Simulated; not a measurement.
Species: Tb+. Configuration: [Xe] 4f9 6s1.

Calculated with a radial shooting solver on a logarithmic mesh with Libxc functionals: scalar-relativistic Kohn-Sham, PBE, spin-unpolarised, spherical densities, finite nucleus; Fermi nuclear charge, rms radius 5.06 fm.

Energy parts (eV):
| part | energy |
|---|---|
| total | -318585.24 |
| kinetic | 342837.58 |
| electron-nucleus | -778128.84 |
| Hartree | 123664.39 |
| exchange-correlation | -6958.37 |

Orbitals (lengths in bohr, moments of r in powers of bohr; <r^-3> diverges for s and p1/2; r(90%) holds 90 % of the orbital's charge):
[
 {"orbital": "1s", "occ.": "2", "eigenvalue (eV)": "-51858.21", "<r^-3>": "-", "r(90%)": "0.0389", "<r>": "0.02151"},
 {"orbital": "2s", "occ.": "2", "eigenvalue (eV)": "-8602.030", "<r^-3>": "-", "r(90%)": "0.142", "<r>": "0.09150"},
 {"orbital": "2p", "occ.": "6", "eigenvalue (eV)": "-7645.038", "<r^-3>": "12100", "r(90%)": "0.132", "<r>": "0.08089"},
 {"orbital": "3s", "occ.": "2", "eigenvalue (eV)": "-1912.796", "<r^-3>": "-", "r(90%)": "0.351", "<r>": "0.2394"},
 {"orbital": "3p", "occ.": "6", "eigenvalue (eV)": "-1617.588", "<r^-3>": "2557", "r(90%)": "0.356", "<r>": "0.2381"},
 {"orbital": "3d", "occ.": "10", "eigenvalue (eV)": "-1232.807", "<r^-3>": "343.6", "r(90%)": "0.337", "<r>": "0.2165"},
 {"orbital": "4s", "occ.": "2", "eigenvalue (eV)": "-383.8942", "<r^-3>": "-", "r(90%)": "0.778", "<r>": "0.5415"},
 {"orbital": "4p", "occ.": "6", "eigenvalue (eV)": "-286.7030", "<r^-3>": "570.3", "r(90%)": "0.834", "<r>": "0.5737"},
 {"orbital": "4d", "occ.": "10", "eigenvalue (eV)": "-153.2621", "<r^-3>": "64.00", "r(90%)": "0.938", "<r>": "0.6238"},
 {"orbital": "4f", "occ.": "9", "eigenvalue (eV)": "-9.3827", "<r^-3>": "8.233", "r(90%)": "1.59", "<r>": "0.9024"},
 {"orbital": "5s", "occ.": "2", "eigenvalue (eV)": "-53.8905", "<r^-3>": "-", "r(90%)": "1.92", "<r>": "1.327"},
 {"orbital": "5p", "occ.": "6", "eigenvalue (eV)": "-31.2316", "<r^-3>": "72.29", "r(90%)": "2.31", "<r>": "1.569"},
 {"orbital": "6s", "occ.": "1", "eigenvalue (eV)": "-8.7384", "<r^-3>": "-", "r(90%)": "5.48", "<r>": "3.763"}
]

The highest occupied level is 6s at -8.738 eV. Summed over all electrons, <r^2> = 55.42 bohr^2, which gives a Langevin (diamagnetic) susceptibility term of -43.9 x 10^-6 cm^3/mol. The density falls to 0.001 e/bohr^3 at r = 4.45 bohr. The electron density at the nucleus is 7.203e+05 e/bohr^3 (large components only).

Time and hardware: the calculation behind this took 0.15 s of wall time on one thread (processor not recorded).
